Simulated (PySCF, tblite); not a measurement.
Isomers of C5H11N2Si (doublet state). Calculated harmonic vibrations of the isolated species, GFN2-xTB (tblite), most abundant isotopes, no scaling. Against measured fundamentals such values can be off by several per cent, at times by over 20. Modes of hydrogen on silicon can be 10 to 20 % off. One conformer each. Open shells enter through the occupations alone, without spin polarisation, and single modes of such species can be off by tens of per cent.

Electronic energies: B3LYP/pcH-1 single points on the GFN2-xTB geometries (PySCF, gas phase).

```csv
SMILES,"electronic energy, lowest = 0 (kcal/mol)"
CC[SiH2]N1[CH]NC=C1,27.0
C=C[C@@H]1C[N][Si@@H](C)N1,20.9
[H]/[C]=C\[C@@H]1CN[Si@@H](C)N1,31.3
CC[SiH2]N1C=C[N]C1,12.1
[CH2]C#CC[Si](C)(N)N,0.0
C=C[C@H]1CN[Si](C)N1,5.7
C=C[C@@H]1CN[Si@@H](C)[N]1,22.8
```

Problem. How do GFN2-xTB zero-point energies change the relative energies?

Solution. 
| SMILES | ZPE (kcal/mol) | of it from modes above 1550 cm⁻¹ | electronic (kcal/mol) | with ZPE, lowest = 0 (kcal/mol) | lowest mode (cm⁻¹) | rings |
| --- | --- | --- | --- | --- | --- | --- |
| [CH2]C#CC[Si](C)(N)N | 92.7 | 53.5 | 0.0 | 0.0 | 26 | 0 |
| C=C[C@H]1CN[Si](C)N1 | 97.5 | 51.0 | 5.7 | 10.5 | 25 | 1 |
| CC[SiH2]N1C=C[N]C1 | 94.3 | 45.0 | 12.1 | 13.8 | 33 | 1 |
| C=C[C@@H]1C[N][Si@@H](C)N1 | 94.5 | 49.2 | 20.9 | 22.7 | 60 | 1 |
| C=C[C@@H]1CN[Si@@H](C)[N]1 | 94.4 | 49.1 | 22.8 | 24.5 | 39 | 1 |
| CC[SiH2]N1[CH]NC=C1 | 93.8 | 48.3 | 27.0 | 28.1 | 30 | 1 |
| [H]/[C]=C\[C@@H]1CN[Si@@H](C)N1 | 94.6 | 49.9 | 31.3 | 33.3 | 65 | 1 |

The zero-point energies span 4.8 kcal/mol, from `[CH2]C#CC[Si](C)(N)N` to `C=C[C@H]1CN[Si](C)N1`. The order is unchanged.

Problem. And how do the electronic energies of GFN2-xTB itself compare?

Solution. `[CH2]C#CC[Si](C)(N)N` 54.5; `C=C[C@H]1CN[Si](C)N1` 23.6; `CC[SiH2]N1C=C[N]C1` 0.0; `C=C[C@@H]1C[N][Si@@H](C)N1` 29.3; `C=C[C@@H]1CN[Si@@H](C)[N]1` 31.6; `CC[SiH2]N1[CH]NC=C1` 15.1; `[H]/[C]=C\[C@@H]1CN[Si@@H](C)N1` 42.2 kcal/mol, lowest = 0. Against the energies above, taken from the same isomer `[CH2]C#CC[Si](C)(N)N`, the largest difference is 66.6 kcal/mol.

Problem. What do entropy and thermal enthalpy add at 298.15 K and 1 bar (rigid rotor, harmonic oscillator, one conformer each)?

Solution. 
```json
{"SMILES": "[CH2]C#CC[Si](C)(N)N", "point group": "C1", "symmetry number": "1", "S (cal/(mol K))": "113.8", "H − H(0) (kcal/mol)": "8.88", "ZPE + H − H(0) − TS (kcal/mol)": "67.6"}
{"SMILES": "C=C[C@@H]1C[N][Si@@H](C)N1", "point group": "C1", "symmetry number": "1", "S (cal/(mol K))": "99.9", "H − H(0) (kcal/mol)": "6.96", "ZPE + H − H(0) − TS (kcal/mol)": "71.7"}
{"SMILES": "C=C[C@@H]1CN[Si@@H](C)[N]1", "point group": "C1", "symmetry number": "1", "S (cal/(mol K))": "101.9", "H − H(0) (kcal/mol)": "7.08", "ZPE + H − H(0) − TS (kcal/mol)": "71.1"}
{"SMILES": "CC[SiH2]N1[CH]NC=C1", "point group": "C1", "symmetry number": "1", "S (cal/(mol K))": "100.8", "H − H(0) (kcal/mol)": "6.93", "ZPE + H − H(0) − TS (kcal/mol)": "70.7"}
{"SMILES": "[H]/[C]=C\\[C@@H]1CN[Si@@H](C)N1", "point group": "C1", "symmetry number": "1", "S (cal/(mol K))": "99.5", "H − H(0) (kcal/mol)": "7.04", "ZPE + H − H(0) − TS (kcal/mol)": "72.0"}
```

S holds R ln(2S + 1) for the spin.

Not tabulated: `C=C[C@H]1CN[Si](C)N1` (lowest mode only 25 cm⁻¹); `CC[SiH2]N1C=C[N]C1` (point group not settled).

Wall-clock times with 19 atoms in the input: PySCF (7 runs), 1.8 to 2.4 min each. They ran on one thread of Arm Neoverse V1 or Arm Neoverse V2. The times give a sense of scale. The hosts were shared with other jobs.
